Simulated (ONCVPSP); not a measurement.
## Cutoff test, polonium (Po), ONCV

Po (Z = 84), optimised norm-conserving Vanderbilt (ONCV), made with ONCVPSP 4.0.1 (LDA (Perdew-Wang 92), scalar-relativistic). Core [Kr] 4d10 4f14, reference 5s2 5p6 5d10 6s2 6p4. Waves: 5s+6s: rc 1.40 bohr, ncon 4, nbas 8, qcut 9.1 1/bohr, 2 projectors; 5p+6p: rc 1.50 bohr, ncon 3, nbas 8, qcut 8.4 1/bohr, 2 projectors; 5d: rc 1.10 bohr, ncon 4, nbas 9, qcut 10.2 1/bohr, local. Local part: the d channel. Core correction: polynomial model core, fcfact 0.65.

Question: For each optimised wave give the share of its norm inside rc, the residual kinetic energy above qcut (Ha) and the cutoffs (Ha) for errors of 10, 1, 0.1 and 0.01 mHa per electron.

Answer:

```json
{"wave": "5s", "norm inside rc": "0.977", "residual KE": "4.6e-06", "10 mHa": "24.4", "1 mHa": "31.0", "0.1 mHa": "35.8", "0.01 mHa": "39.8"}
{"wave": "6s", "norm inside rc": "0.145", "residual KE": "1.8e-05", "10 mHa": "24.3", "1 mHa": "32.1", "0.1 mHa": "37.6", "0.01 mHa": "50.9"}
{"wave": "5p", "norm inside rc": "0.957", "residual KE": "9.1e-07", "10 mHa": "16.7", "1 mHa": "20.7", "0.1 mHa": "23.8", "0.01 mHa": "26.4"}
{"wave": "6p", "norm inside rc": "0.065", "residual KE": "3.3e-06", "10 mHa": "13.3", "1 mHa": "17.3", "0.1 mHa": "20.6", "0.01 mHa": "31.1"}
{"wave": "5d", "norm inside rc": "0.482", "residual KE": "7.4e-05", "10 mHa": "22.1", "1 mHa": "29.2", "0.1 mHa": "50.0", "0.01 mHa": "171.5"}
```

The occupied waves need 32 Ha and 50 Ha for 1 and 0.1 mHa. Its largest configuration-test error is -531 meV.

Cost: the ONCVPSP run behind this took 3.2 s on one thread (processor not recorded).
